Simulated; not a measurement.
Breaking the Ga1–F4 bond in FGaH4O (SMILES O.[F][GaH2]) (multiplicity 1 held, fragments rigid). Energies count from the point at 1.816 Å.
Geometry at that point (charge 0, multiplicity 1):
```xyz
7

Ga     0.355    -0.419    -0.046
H      0.628    -1.193     1.278
H      1.267    -0.187    -1.296
F     -1.414    -0.283    -0.433
O      0.038     1.628     0.612
H     -0.908     1.600     0.386
H      0.442     2.302     0.050
```

Restricted levels (R-, RO-) in cc, def2 and unpolarised 6-31G sets keep to the state of the molecule at rest. U- levels take the lowest unrestricted solution at each point, which mixes spins at long bonds. Active spaces are followed from a long bond inwards. Levels need not reach the same state.

Cores are frozen in the correlated methods. Filled d and f shells under p-block atoms count as core.

Run with Gaussian orbitals.

Q: One of these levels gives 774.0 kJ/mol for the energy at R = 5.810 Å. Which one is it?
A. R-HF/cc-pVDZ
B. U-SCS-MP2/cc-pVDZ
C. CASSCF(6,4)/cc-pVDZ

A: A, R-HF/cc-pVDZ. The others give 581.0 (U-SCS-MP2/cc-pVDZ), 492.0 (CASSCF(6,4)/cc-pVDZ)

Doubts at one or more of the structures used: a restricted determinant that unrestricted orbitals would lower (R-HF/cc-pVDZ); a spin-contaminated determinant (U-SCS-MP2/cc-pVDZ); active orbitals that take no part (CASSCF(6,4)/cc-pVDZ).
